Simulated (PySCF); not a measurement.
Geometries of 3 isomers of C3H9NOSi2, from PBE0-D3(BJ)/def2-SVP geometry optimisation, gas phase in PySCF 2.14.0. One conformer each, no zero-point energy, no frequencies.

Question: Which is lowest in electronic energy at this level?
A.
```xyz
16
angstrom
N      2.671   -0.527    0.185
C      1.409   -0.372   -0.286
O      1.130   -0.567   -1.463
C      0.362    0.055    0.692
Si    -1.216   -1.014    0.408
C     -1.932    0.258   -0.799
Si    -0.668    1.481   -0.096
H      2.910   -0.375    1.153
H      3.389   -0.818   -0.465
H      0.710    0.188    1.725
H     -0.960   -2.396   -0.090
H     -2.007   -1.078    1.677
H     -3.001    0.504   -0.748
H     -1.651   -0.012   -1.829
H      0.086    2.347   -1.048
H     -1.259    2.326    0.989
```
B.
```xyz
16
angstrom
O      2.900   -0.614    0.616
C      2.233   -1.456    0.056
N      1.064   -1.173   -0.578
Si     0.464    0.502   -0.594
C     -1.341    0.398   -1.164
Si    -1.810    0.406    0.687
C     -0.075    1.045    1.132
H      2.530   -2.532    0.023
H      0.570   -1.940   -1.020
H      1.403    1.371   -1.358
H     -1.658    1.339   -1.645
H     -1.666   -0.436   -1.803
H     -2.960    1.284    1.067
H     -2.067   -0.973    1.203
H     -0.073    2.146    1.219
H      0.470    0.627    1.989
```
C.
```xyz
16
angstrom
O     -2.877   -0.781   -0.286
C     -2.722    0.417   -0.188
N     -1.508    1.010   -0.047
C     -0.305    0.300   -0.001
Si    -0.369   -1.607   -0.063
C      0.863    0.974    0.092
Si     2.609    0.299    0.168
H     -3.567    1.140   -0.205
H     -1.473    2.022    0.021
H      1.081   -1.966    0.087
H     -1.082   -2.208    1.096
H     -0.813   -2.142   -1.378
H      0.800    2.074    0.124
H      2.974   -0.511   -1.034
H      2.865   -0.517    1.394
H      3.512    1.492    0.212
```

Answer: B. That is `O=CN[SiH]1C[SiH2]C1`, 10.3 kcal/mol below the next.

```
                 SMILES                              atoms numbered as above      E (Eh)  relative (kcal/mol)  relative (kJ/mol)  dipole (D)
    O=CN[SiH]1C[SiH2]C1    [O:1]=[CH:2][NH:3][SiH:4]1[CH2:5][SiH2:6][CH2:7]1  -827.86288                  0.0                0.0        3.11
 NC(=O)C1[SiH2]C[SiH2]1  [NH2:1][C:2](=[O:3])[CH:4]1[SiH2:5][CH2:6][SiH2:7]1  -827.84649                 10.3               43.0        2.98
O=CN/C([SiH3])=C/[SiH3]   [O:1]=[CH:2][NH:3]/[C:4]([SiH3:5])=[CH:6]/[SiH3:7]  -827.79435                 43.0              179.9        3.65
```

As drawn, the lowest has a four-membered ring, which the highest lacks; the highest has a C=C bond outside aromatic rings, which the lowest lacks.

Cost: 3 timed runs behind this (PBE0-D3(BJ)/def2-SVP geometry optimisation; inputs of 16 atoms) took 88 s to 3.8 min of wall time each, on one thread of various AMD EPYC and Arm Neoverse processors. The hosts were shared with other jobs, which can slow a run.
